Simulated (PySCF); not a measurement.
**Electron correlation in Ra+ (radium, charge +1)**

[Rn] 6d1, 2D determinant (an excited configuration). Computed with PySCF 2.14 in aug-cc-pwCVTZ-X2C, with the spin-free X2C one-electron Hamiltonian (Gaussian nucleus). Frozen: [Xe] 4f14 5d10; 9 electrons correlated.

```json
{"level": "CCSD", "correlation energy (mhartree)": "-164.51"}
{"level": "(T)", "correlation energy (mhartree)": "-4.42"}
{"level": "CCSD(T)", "correlation energy (mhartree)": "-168.93"}
```

Diagnostics: T1 = 0.0079, D1 = 0.0267, largest double amplitude 0.014.

Task: Is a single reference adequate?

Result: Yes, within this model without spin-orbit coupling: T1 lies below 0.03 and no double amplitude reaches 0.07.
